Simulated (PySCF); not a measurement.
Species: In(AsH3)Me3, C3H12AsIn.
Bonds: In1–As2, In1–C6, In1–C10, In1–C14. Hydrogens: H3, H4, H5 on As2; H7, H8, H9 on C6; H11, H12, H13 on C10; H15, H16, H17 on C14.

Computed by this run: PBE0-D3(BJ)/def2-SVP geometry optimisation, gas phase, def2 core potentials past Kr in PySCF; density fitting, grid level 1; the optimiser is geomeTRIC in internal coordinates, started from a GFN2-xTB structure with every atom displaced at random (about 0.03 Å).

Step 0: E = -69299.6595 eV
```
atom  x, y, z in Å  |  force x, y, z in eV/Å
In1     0.0595   -0.0641   -0.8846   -1.353   0.926   0.283
As2    -0.0182   -0.0147    2.2823    0.462  -0.748  -0.442
H3      0.6905    0.9977    3.0785    0.636   0.975   0.229
H4      0.6462   -1.0784    3.1546   -0.146  -0.158  -0.237
H5     -1.1670    0.1189    3.1986   -0.915  -0.082   0.350
C6      2.2252    0.0067   -0.8802    0.553   0.067   0.558
H7      2.6883   -0.1542   -1.8668   -0.109   0.278  -0.053
H8      2.6180   -0.8139   -0.2536   -0.153  -0.051   0.007
H9      2.6120    0.9444   -0.4059   -0.274  -0.372  -0.528
C10    -1.1650    1.9209   -0.8268   -0.450  -1.040   0.224
H11    -1.2793    2.3721   -1.8162    0.296   0.098  -0.366
H12    -0.6403    2.6423   -0.1764   -0.215  -0.044   0.000
H13    -2.2416    1.7615   -0.4969    1.172   0.003   0.063
C14    -1.1752   -1.9099   -0.9286    2.313   0.340  -1.012
H15    -2.0089   -1.8670   -0.2958   -1.654   0.262   1.113
H16    -0.4933   -2.6857   -0.5652   -0.029  -0.353  -0.047
H17    -1.4653   -2.1372   -1.9581   -0.135  -0.100  -0.142
```

Step 1: E = -69300.0218 eV
```
atom  x, y, z in Å  |  force x, y, z in eV/Å
In1     0.0039   -0.0308   -0.8281   -0.069  -0.099   0.190
As2     0.0253   -0.0237    2.2839   -0.027   0.136   0.325
H3      0.7663    1.0923    3.0286   -0.132  -0.174  -0.149
H4      0.6346   -1.1348    3.1261    0.003   0.018  -0.067
H5     -1.2332    0.0751    3.1495    0.163   0.012  -0.166
C6      2.1719    0.0511   -0.8472    0.193  -0.310   0.122
H7      2.5954   -0.0724   -1.8558   -0.039   0.071  -0.035
H8      2.5798   -0.7687   -0.2300   -0.018   0.040  -0.057
H9      2.5358    0.9978   -0.4237   -0.018   0.087  -0.064
C10    -1.0975    1.8175   -0.8248   -0.170   0.262  -0.189
H11    -1.1657    2.2469   -1.8393    0.076   0.023   0.071
H12    -0.5922    2.5458   -0.1738   -0.090   0.111  -0.016
H13    -2.1281    1.6547   -0.4779   -0.004   0.045   0.101
C14    -1.1676   -1.8619   -0.9191    0.477  -0.067   0.009
H15    -2.0616   -1.7940   -0.2843   -0.049   0.005  -0.054
H16    -0.5239   -2.6833   -0.5667   -0.179  -0.112  -0.025
H17    -1.4576   -2.0722   -1.9585   -0.114  -0.047   0.003
```

Step 2: E = -69300.0617 eV
```
atom  x, y, z in Å  |  force x, y, z in eV/Å
In1     0.0036   -0.0304   -0.7851   -0.184   0.181   0.136
As2     0.0313   -0.0269    2.2760   -0.043   0.088   0.141
H3      0.7647    1.0924    3.0066   -0.066  -0.102  -0.068
H4      0.6382   -1.1427    3.1076    0.015   0.006  -0.020
H5     -1.2329    0.0755    3.1209    0.091   0.007  -0.087
C6      2.1829    0.0304   -0.8314    0.027  -0.146   0.004
H7      2.5762   -0.0826   -1.8537   -0.039   0.014  -0.023
H8      2.6027   -0.7900   -0.2269   -0.005   0.022  -0.023
H9      2.5513    0.9839   -0.4291    0.015   0.064   0.009
C10    -1.1188    1.8597   -0.8184    0.160  -0.094  -0.125
H11    -1.1704    2.2739   -1.8394    0.027  -0.034   0.032
H12    -0.6315    2.6111   -0.1797    0.002   0.033   0.012
H13    -2.1475    1.7069   -0.4686   -0.098  -0.012   0.053
C14    -1.1428   -1.8855   -0.9100    0.162   0.006   0.029
H15    -2.0546   -1.8178   -0.2931    0.067  -0.018  -0.087
H16    -0.5309   -2.7334   -0.5644   -0.078  -0.019   0.008
H17    -1.4357   -2.0852   -1.9523   -0.054   0.005   0.009
```

**Question.** Estimate the geometry and energy of step 3. (The exact step hangs on the optimiser's Hessian estimate; all steps are aligned on step 2, rigid shifts and turns removed.)

**Answer.** E = -69300.0742 eV, largest force 0.069 eV/Å
```
atom  x, y, z in Å  |  force x, y, z in eV/Å
In1    -0.0056   -0.0184   -0.7341   -0.010   0.011   0.040
As2     0.0311   -0.0279    2.2644   -0.003  -0.025   0.004
H3      0.7583    1.0866    2.9861    0.028   0.034   0.019
H4      0.6420   -1.1456    3.0876    0.003  -0.004  -0.006
H5     -1.2321    0.0784    3.0933   -0.036  -0.002   0.017
C6      2.1765    0.0248   -0.8179   -0.038   0.029  -0.050
H7      2.5322   -0.0808   -1.8550   -0.017  -0.018  -0.004
H8      2.6104   -0.7974   -0.2294    0.023  -0.002   0.002
H9      2.5553    0.9832   -0.4319    0.024  -0.016   0.021
C10    -1.1166    1.8631   -0.8098    0.033  -0.001   0.018
H11    -1.1511    2.2518   -1.8398   -0.023  -0.022  -0.012
H12    -0.6391    2.6343   -0.1854    0.011  -0.009   0.000
H13    -2.1503    1.7207   -0.4607   -0.014   0.013  -0.027
C14    -1.1236   -1.8860   -0.8989   -0.023   0.004  -0.023
H15    -2.0496   -1.8254   -0.3043    0.033  -0.022  -0.022
H16    -0.5375   -2.7530   -0.5594    0.004   0.010   0.020
H17    -1.4146   -2.0690   -1.9459    0.006   0.020   0.002
```

The energy changes by -0.0125 eV. The first-order estimate −F·Δx gives -0.0229 eV and the mean of the old and new forces, exact on a quadratic surface, -0.0123 eV. The step makes an angle of 66° with the force vector and moves no atom by more than 0.053 Å.

What follows is the cost of the whole optimisation. Time: 3.5 min wall; peak memory 0.64 GiB. Hardware: one thread, Arm Neoverse N1 (aarch64), shared host.
